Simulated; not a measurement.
Results of a calculation; reference values are marked as such.
Spin polarisation of the 5f7 shell in the americium ion Am2+. Start: [Rn] 5f(up 3.5, down 3.5); electrons of 5f are moved from spin down to spin up, other shells keep equal spins. Level of theory: non-relativistic Kohn-Sham, r2SCAN, spin-polarised, spherical densities, point nucleus; meta-GGA in the generalised Kohn-Sham scheme (a radial shooting solver on a logarithmic mesh with Libxc functionals).

| moment (Bohr magnetons) | E - E(0) (eV) | e(5f up) (eV) | e(5f down) (eV) | 6p down minus up (eV) | 6s down minus up (eV) |
|---|---|---|---|---|---|
| 0 | 0.000 | -21.384 | -21.384 | 0.000 | 0.000 |
| 1 | -0.204 | -21.777 | -20.963 | 0.359 | 0.484 |
| 2 | -0.815 | -22.142 | -20.513 | 0.720 | 0.969 |
| 3 | -1.833 | -22.479 | -20.034 | 1.083 | 1.455 |
| 4 | -3.260 | -22.788 | -19.525 | 1.450 | 1.945 |
| 5 | -5.096 | -23.068 | -18.986 | 1.824 | 2.439 |
| 6 | -7.342 | -23.318 | -18.416 | 2.208 | 2.942 |
| 7 | -9.999 | -23.539 | -17.813 | 2.603 | 3.456 |

At moment 7 the spin-polarisation energy is -9.999 eV and the 5f exchange splitting 5.725 eV, that is 0.818 eV per Bohr magneton; E = -I m^2/4 would give I = 0.816 eV.

Cost: 8 timed runs behind this took 0.22 to 0.23 s of wall time each (median 0.23 s), on one thread (processor not recorded).
